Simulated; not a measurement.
System: CH$_{6}$Ge, charge 0, singlet. CH6Ge (SMILES [CH3][GeH3]).
B3LYP-D3(BJ)/def2-TZVP minimum from the program:
```
Ge
H 1 1.5406
H 1 1.5406 2 108.57
H 1 1.5406 2 108.57 3 -117.86
C 1 1.9658 2 110.36 4 -121.07
H 5 1.0895 1 110.20 2 -60.00
H 5 1.0895 6 108.73 1 -120.89
H 5 1.0895 6 108.73 7 -118.23
```

Quantity: atomisation energy (electronic, to ground-state atoms), in kJ/mol. UHF or UKS for unpaired electrons; spin-orbit terms are left out. Correlated methods leave the cores frozen (noble-gas shells, and filled d and f shells in the p block). No relativity. CBS(X,Y): correlation extrapolated as X^-3, Hartree-Fock from the larger set (Q,5: extrapolated as (X+1)exp(-9√X)). A bracket is a step between two methods taken in the basis named. Double hybrids freeze cores in their MP2 part. Where a partner has so few electrons that a lower coupled-cluster level is exact, that level stands in.

CCSD(T)/CBS(cc-pVQZ,cc-pV5Z) + [CCSDT(Q) - CCSD(T)]/cc-pVTZ gives 2492.5 kJ/mol.

Task: How far off this value is PBE/def2-TZVPD, in which direction, and which of these levels come nearer: r2SCAN/def2-TZVPD, B2PLYP/def2-TZVPD, CCSD(T)/CBS(cc-pVQZ,cc-pV5Z)?

Result: PBE gives 2476.1 kJ/mol, 16.4 kJ/mol below it. Differences of the others: r2SCAN/def2-TZVPD 2.8; B2PLYP/def2-TZVPD -38.9; CCSD(T)/CBS(cc-pVQZ,cc-pV5Z) -0.6 kJ/mol. Nearer than PBE: r2SCAN/def2-TZVPD, CCSD(T)/CBS(cc-pVQZ,cc-pV5Z).
